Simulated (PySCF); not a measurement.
**Where the electron goes**

Species: (H2Al-mu-CCH)2, C4H6Al2.
Geometry (PBE0-D3(BJ)/def2-SVP, Å), atoms numbered from 1 in this order:
```
atom  x, y, z in Å
Al1    0.290    1.338   -0.413
H2    -0.907    2.374   -0.343
H3     1.766    1.642   -0.902
C4     0.409    0.381    1.432
C5     0.719    0.607    2.597
Al6   -0.254   -1.319    0.409
H7    -1.726   -1.639    0.898
H8     0.959   -2.336    0.329
C9    -0.386   -0.349   -1.434
C10   -0.724   -0.658   -2.572
H11    0.989    0.806    3.622
H12   -1.019   -0.930   -3.573
```

Method used: TDDFT PBE0/def2-SVPD, vertical, gas phase, core orbitals frozen in the response in PySCF 2.14.0, density-fitted response routines.

Frontier orbitals with the atoms that hold most of them (Löwdin shares over 4%, at most four atoms; ? is withheld):

```json
{"orbital": "HOMO-3", "ε (eV)": "-9.10", "atoms": "C5 23%, C10 23%, C4 22%, C9 22%"}
{"orbital": "HOMO-2", "ε (eV)": "-8.68", "atoms": "C9 14%, C4 14%, C10 14%, C5 14%"}
{"orbital": "HOMO-1", "ε (eV)": "-8.21", "atoms": "Al6 20%, Al1 19%, H8 15%, H7 15%"}
{"orbital": "HOMO", "ε (eV)": "-7.88", "atoms": "?"}
{"orbital": "LUMO", "ε (eV)": "-1.74", "atoms": "?"}
{"orbital": "LUMO+1", "ε (eV)": "-1.51", "atoms": "C10 23%, C5 23%, C4 12%, C9 12%"}
{"orbital": "LUMO+2", "ε (eV)": "-1.01", "atoms": "C4 18%, C9 18%, C5 15%, C10 15%"}
```

Q: Which atoms hold the HOMO, and with what shares?

A: Al1 (bonded to 2 C and 2 H) 13%; H2 (bonded to Al) 11%; H3 (bonded to Al) 11%; Al6 (bonded to 2 C and 2 H) 11%. By element: aluminium 24%, hydrogen 22% or more.

Q: Which atoms hold the LUMO, and with what shares?

A: C10 (bonded to C and H) 16%; C5 (bonded to C and H) 16%; C9 (bonded to 2 Al and C) 14%; C4 (bonded to 2 Al and C) 14%.

Q: How does S1 compare with the orbital gap of 6.15 eV?

A: S1 is at 4.81 eV (f = 0.0000), 1.34 eV below the gap, made of HOMO→LUMO (82%), HOMO-3→LUMO+1 (12%). 

Q: One configuration dominates each of S1, S2, S3 and S5. Which, and how do the shares of the two leading atoms of either orbital change from the occupied to the empty one?

A: 
- S1 (4.81 eV, f 0.0000), HOMO→LUMO (82%): Al1 13% → at most 15%, H2 11% → at most 15%, C10 at most 11% → 16%, C5 at most 11% → 16%
- S2 (4.87 eV, f 0.0000), HOMO→LUMO+1 (77%): Al1 13% → at most 12%, H2 11% → at most 12%, C10 at most 11% → 23%, C5 at most 11% → 23%
- S3 (5.46 eV, f 0.041), HOMO-1→LUMO (98%): Al6 20% → at most 15%, Al1 19% → at most 15%, C10 at most 15% → 16%, C5 at most 15% → 16%
- S5 (5.57 eV, f 0.0000), HOMO-1→LUMO+1 (99%): Al6 20% → at most 12%, Al1 19% → at most 12%, C10 at most 15% → 23%, C5 at most 15% → 23%

Orbitals of the list HOMO-3 to LUMO+2 that lie within 0.01 eV of each other are written together with a slash and their weights summed (≥ marks a lower bound); for degenerate orbitals outside that list single weights are arbitrary.

One conformer stands for the species.

The TDDFT PBE0/def2-SVPD run behind this (12 atoms in its input) took 2 min of wall time on one thread of Arm Neoverse V2, with a peak memory of 0.87 GiB. The host was shared with other jobs, which can slow a run.
